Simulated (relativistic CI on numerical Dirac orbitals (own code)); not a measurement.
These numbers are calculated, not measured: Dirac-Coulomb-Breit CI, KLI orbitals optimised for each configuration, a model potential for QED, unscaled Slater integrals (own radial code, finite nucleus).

Configuration list (outside the closed core [Ar] 3d10): 4s²4p⁶4d¹⁰4f¹³, 4s²4p⁶4d⁹4f¹⁴, 4s²4p⁶4d¹⁰4f¹²5s, 4s²4p⁶4d¹⁰4f¹¹5s², 4s²4p⁶4d¹⁰4f¹²5p, 4s²4p⁵4d¹⁰4f¹⁴, 4s²4p⁶4d¹⁰4f¹¹5s5p, 4s²4p⁶4d¹⁰4f¹²5d, 4s²4p⁶4d⁹4f¹³5s, 4s²4p⁶4d¹⁰4f¹¹5p², 4s²4p⁶4d¹⁰4f¹¹5s5d, 4s²4p⁶4d⁹4f¹²5s², 4s4p⁶4d¹⁰4f¹⁴, 4s²4p⁶4d⁸4f¹⁴5s, 4s²4p⁶4d¹⁰4f¹²5f, 4s²4p⁶4d¹⁰4f¹¹5p5d, 4s²4p⁶4d⁹4f¹³5p, 4s²4p⁶4d⁹4f¹²5s5p, 4s²4p⁶4d⁸4f¹⁴5p, 4s²4p⁶4d¹⁰4f¹²6s, 4s²4p⁶4d¹⁰4f¹²5g, 4s²4p⁶4d⁹4f¹²5p², 4s²4p⁶4d¹⁰4f¹¹5d², 4s²4p⁶4d⁸4f¹³5s², 4s²4p⁶4d¹⁰4f¹²6p, 4s²4p⁶4d⁹4f¹³5d, 4s²4p⁵4d¹⁰4f¹²5s², 4s²4p⁶4d⁸4f¹⁴5d, 4s²4p⁵4d¹⁰4f¹³5s, 4s²4p⁵4d⁹4f¹⁴5s, 4s²4p⁶4d¹⁰4f¹²6d, 4s²4p⁶4d¹⁰4f¹²7s, 4s²4p⁶4d⁹4f¹³6s, 4p⁶4d¹⁰4f¹⁴5s. Levels of other configurations are missing.

At this charge energies of transitions that change n are usually good to better than 1 %, and those within a shell (Δn = 0) to a few per cent.

Outline of the computed level scheme of Sg XLVIII. Lowest level of each configuration: 4s²4p⁶4d¹⁰4f¹³ ²F°7/2 at 0.000 eV; 4s²4p⁶4d¹⁰4f¹²5s ⁴H13/2 at 355.504 eV; 4s²4p⁶4d¹⁰4f¹²5p ⁴G°11/2 at 455.936 eV; 4s²4p⁶4d⁹4f¹⁴ ²D5/2 at 473.419 eV.

Some strong electric-dipole decays among the lowest 45 levels: 4s²4p⁶4d⁹4f¹⁴ ²D5/2 → 4s²4p⁶4d¹⁰4f¹³ ²F°7/2 (3.7e+12 s⁻¹); 4s²4p⁶4d⁹4f¹⁴ ²D5/2 → 4s²4p⁶4d¹⁰4f¹³ ²F°5/2 (1.5e+11 s⁻¹); 4s²4p⁶4d¹⁰4f¹²5p ²H°11/2 → 4s²4p⁶4d¹⁰4f¹²5s ²I13/2 (5.3e+10 s⁻¹); 4s²4p⁶4d¹⁰4f¹²5p ²F°7/2 → 4s²4p⁶4d¹⁰4f¹²5s ⁴F9/2 (5.3e+10 s⁻¹); 4s²4p⁶4d¹⁰4f¹²5p ⁴G°11/2 → 4s²4p⁶4d¹⁰4f¹²5s ⁴H13/2 (5.2e+10 s⁻¹); 4s²4p⁶4d¹⁰4f¹²5p ²K°13/2 → 4s²4p⁶4d¹⁰4f¹²5s ²I11/2 (4.6e+10 s⁻¹); 4s²4p⁶4d¹⁰4f¹²5p ²I°13/2 → 4s²4p⁶4d¹⁰4f¹²5s ²H11/2 (4.4e+10 s⁻¹); 4s²4p⁶4d¹⁰4f¹²5p ²G°9/2 → 4s²4p⁶4d¹⁰4f¹²5s ²F7/2 (4.3e+10 s⁻¹).

LS names give the leading component of a level, which can be under half, so a name can repeat, a term be missing and a line seem to break the LS rules.

The calculation behind this took 17 s on one thread (processor not recorded).
